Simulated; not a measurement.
Program: an electronic-structure code. Geometries: PBE0-D4/def2-TZVP. ΔE: electronic, gas phase. CBS: MP2 limit from def2 TZ/QZ plus the TZ coupled-cluster correction, frozen cores. This one scheme is used for every species. Functionals use def2-TZVPP. B3LYP here is the variant with VWN-RPA as its local correlation; programs differ in this.

Consider the formal exchange of groups at a C–F bond: `FC1CC1` + SiH₄ → `[SiH3]C1CC1` + H–F.

`FC1CC1`:

Cartesian coordinates in Å:
```
F 0.235 0.136 -1.894
C 0.260 -0.429 -0.652
C -0.831 -0.073 0.286
C 0.569 0.454 0.498
H 0.646 -1.441 -0.686
H -1.567 0.633 -0.078
H -1.216 -0.838 0.948
H 0.735 1.499 0.270
H 1.168 0.059 1.309
```

SiH₄:

```xyz
5

Si    0.000    0.000    0.000
H    -0.329   -0.789    1.214
H    -0.121    1.448    0.304
H    -0.940   -0.357   -1.092
H     1.390   -0.302   -0.425
```

`[SiH3]C1CC1`:

```xyz
12

Si   -1.531    0.608   -0.255
C    -0.085   -0.550   -0.242
C     0.885   -0.528    0.913
C     1.313   -0.009   -0.416
H    -1.992    0.892   -1.641
H    -2.681    0.054    0.511
H    -1.108    1.888    0.379
H    -0.255   -1.530   -0.679
H     0.718    0.189    1.710
H     1.290   -1.475    1.246
H     1.437    1.062   -0.530
H     2.010   -0.601   -0.996
```

H–F:

```xyz
2

F     0.026   -0.398   -0.228
H    -0.026    0.398    0.228
```

```json
{"level": "B97M-V", "ΔE (kJ/mol)": "-68.7", "difference from CCSD(T)/CBS": "20.8"}
{"level": "r2SCANh-D4", "ΔE (kJ/mol)": "-74.5", "difference from CCSD(T)/CBS": "15.0"}
{"level": "r2SCAN0-D4", "ΔE (kJ/mol)": "-77.3", "difference from CCSD(T)/CBS": "12.2"}
{"level": "PBE0", "ΔE (kJ/mol)": "-73.1", "difference from CCSD(T)/CBS": "16.4"}
{"level": "B3LYP", "ΔE (kJ/mol)": "-61.0", "difference from CCSD(T)/CBS": "28.5"}
{"level": "BHLYP", "ΔE (kJ/mol)": "-63.4", "difference from CCSD(T)/CBS": "26.1"}
{"level": "CAM-B3LYP", "ΔE (kJ/mol)": "-60.3", "difference from CCSD(T)/CBS": "29.2"}
{"level": "HF/def2-TZVPP", "ΔE (kJ/mol)": "-56.3", "difference from CCSD(T)/CBS": "33.2"}
{"level": "SCS-MP2/def2-TZVPP", "ΔE (kJ/mol)": "-85.8", "difference from CCSD(T)/CBS": "3.7"}
{"level": "HF/CBS(def2)", "ΔE (kJ/mol)": "-56.9", "difference from CCSD(T)/CBS": "32.6"}
{"level": "CCSD(T)/CBS", "ΔE (kJ/mol)": "-89.5", "difference from CCSD(T)/CBS": "0"}
```

(1) What do rigid-rotor, harmonic-oscillator terms from PBE0-D4/def2-TZVP frequencies (298.15 K, 1 bar) make of the CCSD(T)/CBS value? (Estimate.)

Largest T1 diagnostic among the species: 0.011.

Results:

(1) The calculation gave: ΔZPE = +3.1 kJ/mol, ΔH = -84.0 kJ/mol, ΔS = 3 J/(mol·K), ΔG = -84.9 kJ/mol.

The D4 term adds −10.1 kJ/mol with B3LYP and −5.6 kJ/mol with PBE0; it sums over pairs of atoms, weighted by their polarisabilities, and B3LYP, whose exchange is more repulsive, gets the larger term. Leaving LDA and LC-ωPBE aside and taking each functional with its dispersion term where it has one, the values, not all of them listed here, spread over 18.7 kJ/mol, from PBE-QIDH to CAM-B3LYP-D4. From PBE to PBE0 (25 % exact exchange), in def2-TZVPP and without D4, ΔE moves by −5.1 kJ/mol.

CCSD(T)/CBS has its own doubt, a few kJ/mol and more with outer-core shells, so smaller differences from it don't rank the levels.

Wall-clock times of runs on species here (2 to 12 atoms): PBE0-D4/def2-TZVPP single point (4 runs), 0.15 to 3.4 s each; B3LYP-D4/def2-TZVPP single point (4 runs), 0.25 to 5.5 s each; r2SCANh-D4/def2-TZVPP single point (4 runs), 0.45 to 5.5 s each; LC-wPBE/def2-TZVPP single point, 3.2 s; PBE0-D4/def2-TZVP relaxation (4 runs), 0.76 to 21 s each; PBE0-D4/def2-TZVP vibrational analysis (4 runs), 1.2 s to 3.2 min each. They ran on 2 threads of AMD EPYC 7B13 (where recorded). Some hosts were shared, and the program was a development build.
